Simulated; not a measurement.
Reactions of C$_{2}$H$_{9}$AlSi$_{2}$ (`CC[SiH]1[AlH][SiH2]1`).

Calculated with an electronic-structure code (gas phase, PBE0-D4/def2-TZVP geometries, no zero-point term in ΔE). CBS: MP2 limit from def2 TZ/QZ plus the TZ coupled-cluster correction, frozen cores. Functionals use def2-TZVPP. Elements past krypton have def2 core potentials. For Br, Cd, Ge outer-core shells are correlated without core-valence functions, which leaves a few kJ/mol of doubt a bond. Scalar relativity is left out up to krypton. One conformer a species, not always the lowest. Close contacts that the SMILES don't draw, and that count in the energies: H···Al 1.93 Å in `F[SiH]1[AlH][SiH2]1`.

| reaction | CCSD(T)/CBS(def2) (kJ/mol) |
| --- | --- |
| `CC[SiH]1[AlH][SiH2]1` + `[OH][GeH]` → `C[O][GeH]` + `C[SiH]1[AlH][SiH2]1` | 43 |
| `CC[SiH]1[AlH][SiH2]1` + `CBSCF` → `FC[SiH]1[AlH][SiH2]1` + `CBSCC` | 15 |
| `CC[SiH]1[AlH][SiH2]1` + `C#CC=O` → `CC#CC=O` + `C[SiH]1[AlH][SiH2]1` | ? |
| `CC[SiH]1[AlH][SiH2]1` + `[SiH3]CCBr` → `[SiH3]C[SiH]1[AlH][SiH2]1` + `CCCBr` | -26 |
| `CC[SiH]1[AlH][SiH2]1` + `C[CH2][Cd][F]` → `F[SiH]1[AlH][SiH2]1` + `C[CH2][Cd][CH2]C` | ? |
| `CC[SiH]1[AlH][SiH2]1` + `CCCC` → `C[SiH]1[AlH][SiH2]1` + `CCCCC` | -7 |

Task: Fill in the missing values. (Estimate.)

Result: The calculation gave: `CC[SiH]1[AlH][SiH2]1` + `C#CC=O` → `CC#CC=O` + `C[SiH]1[AlH][SiH2]1`: -36.6 kJ/mol; `CC[SiH]1[AlH][SiH2]1` + `C[CH2][Cd][F]` → `F[SiH]1[AlH][SiH2]1` + `C[CH2][Cd][CH2]C`: -39.6 kJ/mol.

Largest T1 diagnostic: 0.016, for `C[O][GeH]`.

Wall times of runs on species here (4 to 17 atoms): PBE0-D4/def2-TZVPP single point (17 runs), 1.1 to 6.5 s each on 2 to 4 threads, plus one NVIDIA H100 GPU for 2 of the runs; PBE0-D4/def2-TZVP vibrational analysis (12 runs), 14 s to 7.6 min each on 2 to 4 threads, plus one NVIDIA H100 GPU for one of the runs. They ran on various AMD EPYC, Arm Neoverse and Intel Xeon processors (where recorded). Some hosts and some GPUs were shared with other jobs. The program was a development build.
